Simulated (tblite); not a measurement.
Compound: C3H7FSi.
Numbering: `[CH3:1][C@@H:2]1[SiH2:3][C@H:4]1[F:5]` (hydrogens: H6, H7, H8 on C1; H9 on C2; H10, H11 on Si3; H12 on C4)

Computed with GFN2-xTB (tblite), gas phase: Langevin dynamics at 400 K from the optimised GFN2-xTB geometry, time step 0.5 fs, friction 0.01 fs⁻¹, 2000 steps. The instantaneous temperature is 2·E(kin)/(3Nk) with all 3N coordinates.

```
t (fs)  T (K)  E(pot) above start (eV)  C1–C2 (Å)  C2–Si3 (Å)  Si3–C4 (Å)  C4–F5 (Å)  C2–C4 (Å)  C1–H6 (Å)
     0    349                    0.000      1.511       1.895       1.897      1.376      1.529      1.088
    25    179                    0.410      1.520       1.914       1.895      1.433      1.569      1.098
    50    309                    0.457      1.529       1.944       1.927      1.381      1.483      1.071
    75    334                    0.409      1.495       1.840       1.932      1.382      1.536      1.069
   100    341                    0.232      1.523       1.910       1.880      1.359      1.576      1.102
   125    193                    0.522      1.475       1.872       1.986      1.350      1.503      1.100
   150    342                    0.237      1.515       1.910       1.862      1.370      1.604      1.081
   175    238                    0.316      1.492       1.875       1.884      1.395      1.543      1.081
   200    237                    0.307      1.498       1.912       1.900      1.394      1.493      1.076
   225    281                    0.479      1.586       1.898       1.896      1.409      1.511      1.080
   250    384                    0.429      1.609       1.867       1.873      1.385      1.517      1.088
   275    434                    0.567      1.536       1.878       1.971      1.381      1.472      1.081
   300    409                    0.440      1.537       1.878       1.847      1.411      1.555      1.056
   325    327                    0.422      1.510       1.955       1.919      1.418      1.555      1.101
   350    375                    0.459      1.487       1.918       1.885      1.336      1.493      1.140
   375    280                    0.534      1.540       1.813       2.010      1.393      1.557      1.117
   400    392                    0.368      1.554       1.954       1.863      1.411      1.508      1.058
   425    450                    0.431      1.500       1.870       1.938      1.410      1.497      1.087
   450    437                    0.567      1.541       1.868       1.806      1.392      1.560      1.108
   475    361                    0.518      1.543       1.898       1.990      1.385      1.481      1.091
   500    392                    0.462      1.539       1.857       1.831      1.355      1.628      1.061
   525    457                    0.307      1.501       1.944       2.003      1.379      1.520      1.075
   550    337                    0.413      1.470       1.903       1.862      1.359      1.541      1.149
   575    371                    0.545      1.499       1.941       1.935      1.398      1.589      1.165
   600    267                    0.616      1.499       1.949       1.886      1.343      1.590      1.075
   625    310                    0.438      1.548       1.917       1.936      1.339      1.590      1.054
   650    488                    0.365      1.510       1.932       1.923      1.400      1.584      1.134
   675    360                    0.695      1.449       1.983       1.843      1.434      1.513      1.129
   700    444                    0.491      1.517       1.896       1.935      1.378      1.519      1.018
   725    476                    0.445      1.545       1.873       1.878      1.308      1.558      1.093
   750    348                    0.527      1.510       1.899       1.936      1.417      1.514      1.158
   775    384                    0.364      1.477       1.942       1.832      1.446      1.531      1.050
   800    262                    0.469      1.518       1.944       1.938      1.464      1.518      1.066
   825    370                    0.355      1.522       1.865       1.901      1.317      1.524      1.111
   850    263                    0.358      1.521       1.872       1.949      1.358      1.579      1.093
   875    276                    0.354      1.511       1.947       1.869      1.387      1.532      1.060
   900    307                    0.238      1.464       1.873       1.878      1.417      1.538      1.089
   925    223                    0.511      1.539       1.952       1.912      1.364      1.575      1.144
   950    264                    0.559      1.511       1.880       1.945      1.332      1.570      1.110
   975    331                    0.538      1.460       1.961       1.903      1.335      1.492      1.050
  1000    228                    0.436      1.473       1.853       1.870      1.423      1.563      1.086
```

Question: From 500 fs on, how do temperature and potential energy compare with equipartition?

Answer: The mean temperature of these 21 frames is 341 K against the target 400 K, and the mean potential energy 0.45 eV against 30 × kT/2 = 0.52 eV for 30 classical harmonic modes. For 12 atoms in a canonical ensemble the temperature itself scatters by T·√(2/(3N)) = 94 K; here its standard deviation is 78 K. The whole run lasts only 10 friction times of 100 fs, so these averages carry a wide statistical error.

Question: What are the kinetic and total energies of the listed frame with the highest potential energy?

Answer: The one at 675 fs, 0.695 eV above the start. Its kinetic energy is 3NkT/2 = 0.559 eV at 360 K, so the sum is 1.25 eV; over the listed frames the sum runs from 0.54 to 1.25 eV, since the thermostat adds and removes energy.

Question: How much do the listed bonds fluctuate from 500 fs on?

Answer: 
| bond | at the start (Å) | mean (Å) | standard deviation (Å) |
| --- | --- | --- | --- |
| C1–C2 | 1.511 | 1.504 | 0.028 |
| C2–Si3 | 1.895 | 1.913 | 0.038 |
| Si3–C4 | 1.897 | 1.903 | 0.043 |
| C4–F5 | 1.376 | 1.379 | 0.043 |
| C2–C4 | 1.529 | 1.551 | 0.034 |
| C1–H6 | 1.088 | 1.094 | 0.040 |

The motion is classical and holds no zero-point motion.

The cost below is that of the whole dynamics run. Time: 6.6 s wall; peak memory 0.18 GiB. Hardware: an AMD EPYC 9R14 with one thread, no GPU, on a shared host.
